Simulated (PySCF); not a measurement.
# Partial charges of `OB(O)C1C=C1`

Species: C3H5BO2.
Structure used (PBE0-D3(BJ)/def2-SVP), in Å, numbered top down from 1:
```xyz
11
C3H5BO2 angstrom
O      1.2645    0.7945    1.1151
B      1.0688   -0.1194    0.1167
O      2.1494   -0.7294   -0.4359
C     -0.3746   -0.4651   -0.3906
C     -1.5492   -0.3425    0.5716
C     -1.4626    0.5973   -0.3108
H      0.4243    1.1536    1.4231
H      2.9705   -0.4272   -0.0320
H     -0.4579   -1.2135   -1.1955
H     -2.0633   -0.8196    1.4022
H     -1.8486    1.5031   -0.7719
```

Density: PBE0/pcSseg-1 (PySCF); schemes: Mulliken, IAO, Hirshfeld and ESP-fitted. Isolated species at its PBE0-D3(BJ)/def2-SVP geometry (one conformer only).

Q: Atoms with like bonding are taken together and averaged. Which atoms carry the highest charge in the Mulliken, IAO, Hirshfeld and ESP-fitted schemes?

A: All schemes agree: Mulliken B2 (+0.593); IAO B2 (+0.491); Hirshfeld B2 (+0.226); ESP-fitted B2 (+0.585).

Q: At which atom do the 4 schemes differ most?

A: At O1/O3: from -0.696 (ESP-fitted) to -0.266 e (Hirshfeld), 0.430 e apart.

Q: Give the atomic charges in each scheme.

A: In e; atoms taken as equivalent share a row and are averaged (×n: the atom named and its like, n in all):

| atom | environment | Mulliken | IAO | Hirshfeld | ESP-fitted |
| --- | --- | --- | --- | --- | --- |
| O1/O3 | boron-bound oxygen | -0.415 | -0.555 | -0.266 | -0.696 |
| B2 | three-coordinate boron | +0.593 | +0.491 | +0.226 | +0.585 |
| C4 | sp3 carbon bound to boron | -0.363 | -0.282 | -0.126 | -0.107 |
| C5/C6 | alkene CH carbon | -0.110 | -0.149 | -0.042 | -0.233 |
| H7/H8 | hydroxyl hydrogen | +0.244 | +0.362 | +0.166 | +0.439 |
| H9 | methine hydrogen | +0.134 | +0.127 | +0.026 | +0.094 |
| H10/H11 | vinylic hydrogen | +0.099 | +0.174 | +0.078 | +0.203 |

Mean size of the charges over all atoms: ESP-fitted 0.357 e, IAO 0.307 e, Mulliken 0.257 e, Hirshfeld 0.135 e. Each set sums to the total charge, 0, to within 0.001 e. The IAO scheme projects the occupied orbitals on a minimal set of polarised atomic orbitals and counts the electrons in each atom's part of it.

Some averages cover members that differ in this geometry: H7/H8, ESP-fitted +0.402 to +0.476; O1/O3, ESP-fitted -0.725 to -0.666 e.

Q: Sum the charges by element, for elements with more than one atom.

A: 
```csv
element,atoms,Mulliken,IAO,Hirshfeld,ESP-fitted
O,2,-0.831,-1.109,-0.531,-1.392
C,3,-0.582,-0.580,-0.210,-0.572
H,5,+0.820,+1.198,+0.516,+1.379
```

Q: How many electrons does the ESP-fitted scheme count on C6?

A: Its own charge is -0.232 e, so Z − q = 6.232.

The PBE0/pcSseg-1 NMR shielding run behind this (11 atoms in its input) took 9.8 s of wall time on one thread (processor not recorded).
